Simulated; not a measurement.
The numbers below are computed, except where a source is named.
The plutonium ion Pu+, configuration [Rn] 5f6 6f1 (not the ground configuration). Code: a radial shooting solver on a logarithmic mesh with Libxc functionals. Model: Dirac Kohn-Sham, PBEsol, spin-unpolarised, spherical densities, finite nucleus; open shells fill j = l - 1/2 first; Fermi nuclear charge, rms radius 5.8948 fm.

Normalised radial functions P(r) = r R(r) (large component), r in bohr:

r	5d5/2
0.003014	0.0004
0.003565	0.0006
0.004251	0.0010
0.005029	0.0016
0.005997	0.0026
0.007094	0.0041
0.008459	0.0066
0.01001	0.0102
0.01193	0.0162
0.01423	0.0252
0.01683	0.0380
0.02007	0.0576
0.02374	0.0841
0.02831	0.1224
0.03349	0.1707
0.03993	0.2343
0.04724	0.3056
0.05633	0.3847
0.06717	0.4551
0.07945	0.4951
0.09474	0.4828
0.1121	0.3956
0.1336	0.2115
0.1581	-0.0426
0.1885	-0.3443
0.223	-0.5899
0.2659	-0.7068
0.3171	-0.6045
0.3751	-0.2900
0.4473	0.1989
0.5291	0.6933
0.6309	1.0912
0.7463	1.2578
0.89	1.1923
1.053	0.9653
1.255	0.6629
1.497	0.3892
1.771	0.2009
2.112	0.0844
2.498	0.0306
2.979	0.0084
3.523	0.0019
4.201	0.0003
4.97	0.0000
5.926	0.0000
7.067	0.0000
8.36	0.0000
9.968	0.0000
11.79	0.0000
14.06	0.0000
16.63	0.0000
19.83	0.0000
23.46	0.0000
27.98	0.0000

5d5/2: eigenvalue -110.81 eV, 2 radial nodes at r = 0.154, 0.418 bohr, <r> = 0.857 bohr, 90 % of the charge inside 1.25 bohr.

The run behind this took 0.3 s of wall time on one thread (processor not recorded).
